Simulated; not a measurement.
Input file:

```yaml
crystal:
  periodic: [false, false, false]
  atoms:
    - { symbol: Si, position_ang: [0.041246, -0.370457, -1.139998] }
    - { symbol: Br, position_ang: [2.110645, -0.172458, -0.341539] }
    - { symbol: H, position_ang: [0.196189, -0.655889, -2.588724] }
    - { symbol: H, position_ang: [-0.698162, -1.433608, -0.430448] }
    - { symbol: Cl, position_ang: [-0.95133, 1.441737, -1.014395] }
    - { symbol: H, position_ang: [0.501999, 0.190793, 2.012671] }
    - { symbol: O, position_ang: [-0.442361, 0.059453, 1.867825] }
    - { symbol: H, position_ang: [-0.758327, 0.940329, 1.63451] }
basis:
  gaussian: { orbitals: def2-SVP }
hamiltonian:
  xc: pbe0
neb:
  order_check: false
  images: 5
  f_tol: 0.03
  max_iterations: 60
  final_atoms:
    - { symbol: Si, position_ang: [-0.58969089, -0.07499354, -0.98626942] }
    - { symbol: Br, position_ang: [1.95566341, -1.02323396, 2.63469121] }
    - { symbol: H, position_ang: [-0.23022279, 0.55466843, -2.28329798] }
    - { symbol: H, position_ang: [-0.29443437, -1.52356949, -0.93248256] }
    - { symbol: Cl, position_ang: [-2.60688358, 0.23521679, -0.69695201] }
    - { symbol: H, position_ang: [1.22232914, -0.31848954, 1.61487822] }
    - { symbol: O, position_ang: [0.28992298, 0.59798655, 0.26085829] }
    - { symbol: H, position_ang: [0.2532151, 1.55231475, 0.38847625] }
  initial_path:
    images:
      - { positions_ang: [[0.041246, -0.370457, -1.139998], [2.110645, -0.172458, -0.341539], [0.196189, -0.655889, -2.588724], [-0.698162, -1.433608, -0.430448], [-0.95133, 1.441737, -1.014395], [0.501999, 0.190793, 2.012671], [-0.442361, 0.059453, 1.867825], [-0.758327, 0.940329, 1.63451]] }
      - { positions_ang: [[-0.06199082, -0.32772675, -1.02223203], [2.09532309, -0.48437606, -0.1374329], [0.3370767, -0.22353549, -2.23080999], [-0.67023779, -1.50193985, -0.50814767], [-1.32754466, 1.16358537, -1.0750097], [0.62084504, 0.11023371, 1.8244055], [-0.39067717, 0.17952312, 1.63515037], [-0.60289538, 1.08413594, 1.51397843]] }
      - { positions_ang: [[-0.16522765, -0.28499649, -0.90446605], [2.08000117, -0.79629412, 0.06667319], [0.47796439, 0.20881801, -1.87289599], [-0.64231357, -1.57027169, -0.58584734], [-1.70375932, 0.88543375, -1.13562441], [0.73969107, 0.02967441, 1.63614], [-0.33899334, 0.29959324, 1.40247573], [-0.44746376, 1.22794289, 1.39344686]] }
      - { positions_ang: [[-0.26846447, -0.24226624, -0.78670008], [2.06467926, -1.10821217, 0.27077929], [0.61885209, 0.64117152, -1.51498198], [-0.61438936, -1.63860354, -0.66354701], [-2.07997398, 0.60728212, -1.19623911], [0.85853711, -0.05088488, 1.44787449], [-0.28730951, 0.41966336, 1.1698011], [-0.29203214, 1.37174983, 1.27291529]] }
      - { positions_ang: [[-0.37553994, -0.18650867, -0.85322319], [2.02834064, -1.0798861, 1.05874993], [0.33582713, 0.61233715, -1.77108731], [-0.50773769, -1.60025886, -0.75319219], [-2.25561051, 0.48326034, -1.02981008], [0.97980112, -0.14008644, 1.5035424], [-0.09489868, 0.47910443, 0.86682016], [-0.11028306, 1.43193814, 0.97810228]] }
      - { positions_ang: [[-0.48261542, -0.1307511, -0.91974631], [1.99200203, -1.05156003, 1.84672057], [0.05280217, 0.58350279, -2.02719265], [-0.40108603, -1.56191417, -0.84283737], [-2.43124705, 0.35923857, -0.86338104], [1.10106513, -0.22928799, 1.55921031], [0.09751215, 0.53854549, 0.56383923], [0.07146602, 1.49212645, 0.68328926]] }
      - { positions_ang: [[-0.58969089, -0.07499354, -0.98626942], [1.95566341, -1.02323396, 2.63469121], [-0.23022279, 0.55466843, -2.28329798], [-0.29443437, -1.52356949, -0.93248256], [-2.60688358, 0.23521679, -0.69695201], [1.22232914, -0.31848954, 1.61487822], [0.28992298, 0.59798655, 0.26085829], [0.2532151, 1.55231475, 0.38847625]] }
```

Command:

```bash
$ dft run input.yaml --threads 2 --pin off --max-ram 3072MiB --backend cpu --events-out ev --progress --plain --runs-dir out
```

Hardware: 2 threads of Arm Neoverse V1, on a shared host.

Problem. Roughly how long does this run take, and how much memory?

Solution. 6.5 min, with a peak of 0.23 GiB, for 29 band iterations.
